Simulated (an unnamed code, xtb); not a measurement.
# Relative energy of two structures of C4H4O2Se

Structure X: a singlet given by its coordinates. Structure Y: `O=COC1=C[Se]C1`, a singlet. Both are isolated molecules in the gas phase, relaxed with PBE0-D3(BJ)/def2-SVP; the shapes shown needn't be the lowest conformers.

X (Å):

```xyz
11

C    -1.1561   -0.7641   -0.3321
C     0.3000   -0.9565   -0.5971
C     1.0298   -0.3734   -1.5784
C     1.0618   -1.8545    0.2605
O     2.3266   -0.6231   -1.7157
O     0.7064   -2.5078    1.1994
Se    2.9101   -1.8055   -0.4412
H    -1.3194   -0.3671    0.6817
H    -1.6049   -0.0689   -1.0549
H    -1.6933   -1.7233   -0.3903
H     0.6456    0.3301   -2.3238
```

Close contacts (Å): C1–C2 1.49, C2–C3 1.35, C2–C4 1.46, C3–O5 1.33, C4–O6 1.20, C4–Se7 1.98, O5–Se7 1.83, C1–H8 1.10, C1–H9 1.10, C1–H10 1.10, C3–H11 1.09.

Y (Å):

```yaml
atoms:
  - { symbol: C, position_ang: [-1.2266, 0.3012, -1.3312] }
  - { symbol: C, position_ang: [0.4299, -1.1740, -0.5493] }
  - { symbol: C, position_ang: [1.0840, -0.4756, 0.3924] }
  - { symbol: C, position_ang: [1.0989, -2.5035, -0.5977] }
  - { symbol: O, position_ang: [-0.9289, 1.2066, -0.6129] }
  - { symbol: O, position_ang: [-0.6233, -0.8992, -1.3733] }
  - { symbol: Se, position_ang: [2.3243, -1.8683, 0.8333] }
  - { symbol: H, position_ang: [-2.0472, 0.3085, -2.0759] }
  - { symbol: H, position_ang: [0.9806, 0.5283, 0.7950] }
  - { symbol: H, position_ang: [1.6311, -2.7330, -1.5320] }
  - { symbol: H, position_ang: [0.4846, -3.3558, -0.2737] }
```

Q: Estimate E(Y) − E(X) at the level CCSD(T)/def2-SVP + ΔMP2/def2-TZVPP.

A: Calculated at CCSD(T)/def2-SVP + ΔMP2/def2-TZVPP: E(Y) − E(X) = +63.0 kJ/mol, so structure X lies lower.

How the difference moves with the method:

```csv
level,geometry,E(Y) − E(X) (kJ/mol),departure from the last row (kJ/mol),"job, with rough time for the two"
PBE0-D3(BJ)/def2-SVP,PBE0-D3(BJ)/def2-SVP,+67.3,+4.4,"optimisation, 30 s"
HF/def2-SVP,PBE0-D3(BJ)/def2-SVP,+40.5,−22.5,part of the CCSD(T) run
MP2/def2-SVP,PBE0-D3(BJ)/def2-SVP,+58.0,−4.9,part of the CCSD(T) run
CCSD(T)/def2-SVP,PBE0-D3(BJ)/def2-SVP,+58.1,−4.9,single point
CCSD(T)/def2-SVP + ΔMP2/def2-TZVPP,PBE0-D3(BJ)/def2-SVP,+63.0,,"single point, 77 s"
```

The levels shown agree on the order. The largest departure from CCSD(T)/def2-SVP + ΔMP2/def2-TZVPP is that of HF/def2-SVP, 22.5 kJ/mol. Levels run at GFN2-xTB geometries aren't shown. The last row adds to CCSD(T) the change of the MP2 difference between the two basis sets, here +4.9 kJ/mol.

With thermal terms from frequencies at re-optimised GFN2-xTB minima (ideal gas, soft modes damped towards free rotors, one conformer each, 298.15 K, 1 atm): the zero-point term adds −3.2 kJ/mol; ΔH is +59.1 and ΔG +59.8 kJ/mol.

The correlated steps freeze 15 core orbitals; the filled d shell of Se is correlated, in a basis made for valence electrons. Programs: unnamed code, xtb 6.7.1; the last row on 4 threads of Arm Neoverse V1 on a shared host.
